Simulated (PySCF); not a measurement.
As2Ga2H8, neutral, multiplicity 1. Atoms are numbered in the order given.

```xyz
12

Ga    -0.7841    -1.0329     0.0447
Ga     0.7841     1.0329     0.0447
As     0.2209    -3.2260    -0.0981
H     -0.3014    -3.5764     1.2922
H      1.5442    -2.7213     0.4655
H      0.0000     0.0000     1.2192
H     -2.2971    -0.6679     0.0484
As    -0.2209     3.2260    -0.0981
H      0.3014     3.5764     1.2922
H     -1.5442     2.7213     0.4655
H      2.2971     0.6679     0.0484
H      0.0000     0.0000    -1.1303
```
Charge 0, spin multiplicity 1.

The structure is a stationary point at r2SCAN-D4/def2-SVP. The isomer is the one that the SMILES or the coordinates give; other isomers of the formula were not compared.

Level of theory: HF/def2-TZVP in PySCF.

ESP charges are fitted to the potential on shells at 1.4 to 2.0 van der Waals radii. Atomic charges (e):

| atom | meta-Löwdin | ESP fit |
|---|---|---|
| Ga1 | 0.35 | 0.60 |
| Ga2 | 0.35 | 0.60 |
| As3 | -0.04 | -0.26 |
| H4 | -0.04 | 0.04 |
| H5 | -0.04 | 0.03 |
| H6 | -0.13 | -0.23 |
| H7 | -0.11 | -0.22 |
| As8 | -0.04 | -0.26 |
| H9 | -0.04 | 0.04 |
| H10 | -0.04 | 0.03 |
| H11 | -0.11 | -0.22 |
| H12 | -0.13 | -0.16 |
